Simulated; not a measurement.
Gas-phase reaction in SMILES: CCNCC [N-ethylethanamine] -> CC[N]CC + H atom (the H-N bond at the site shown breaks; other sites are not compared here)
Each molecule is optimised on its own at B3LYP-D3(BJ)/def2-TZVP, one conformer each, not searched for the lowest. Frequencies are from the program.
Geometry of the first species:
```
N
H 1 1.0131
C 1 1.4574 2 108.92
H 3 1.0924 1 108.49 2 -171.50
H 3 1.1044 4 106.37 1 120.52
C 1 1.4597 2 109.37 3 126.07
H 6 1.0924 1 107.41 2 42.46
H 6 1.1039 7 106.83 1 120.19
C 3 1.5202 4 109.32 5 118.39
H 9 1.0909 3 110.56 4 61.51
H 9 1.0911 10 108.62 3 121.88
H 9 1.0935 10 108.00 11 116.48
C 6 1.5239 7 109.01 8 117.80
H 13 1.0911 6 110.29 7 63.05
H 13 1.0911 14 108.10 6 -122.40
H 13 1.0918 14 108.70 15 -116.39
```
Charge 0, spin multiplicity 1.

Wanted: bond dissociation energy (0 K, with B3LYP-D3(BJ) harmonic zero-point energies), in kcal/mol. Cores are frozen in the correlated levels unless marked. UHF or UKS for open shells. No spin-orbit coupling. Non-relativistic unless marked X2C. CBS marks a two-point X^-3 extrapolation of the correlation energy; Hartree-Fock from the larger set.

```
level                                program  bond dissociation energy (kcal/mol)
----------------------------  --------------  -----------------------------------
BLYP/def2-TZVPD                      unnamed                                 84.2
r2SCAN-D3(BJ)/def2-TZVPD     unnamed + dftd3                                 84.5
r2SCAN-D4/def2-TZVPD         unnamed + dftd4                                 84.4
PBE0/def2-SVP                        unnamed                                 86.5
PBE0/def2-TZVPD                      unnamed                                 85.8
BHLYP-D3(BJ)/def2-TZVPD      unnamed + dftd3                                  ___
r2SCANh/def2-TZVPD                   unnamed                                 84.4
LC-wPBE-D4/def2-TZVPD        unnamed + dftd4                                  ___
wB97M-V/def2-TZVPD                   unnamed                                 90.0
SCS-MP2/STO-3G                       unnamed                                 89.2
SCS-MP2/cc-pVDZ                      unnamed                                 87.6
X2C-CCSD(T)/cc-pVTZ-DK               unnamed                                  ___
CCSD(T)/CBS(cc-pVTZ,cc-pVQZ)         unnamed                                 91.8
```

Task: Fill in the missing entries.

Result: 
- BHLYP-D3(BJ)/def2-TZVPD, bond dissociation energy (kcal/mol): 86.0
- LC-wPBE-D4/def2-TZVPD, bond dissociation energy (kcal/mol): 87.5
- X2C-CCSD(T)/cc-pVTZ-DK, bond dissociation energy (kcal/mol): 90.1
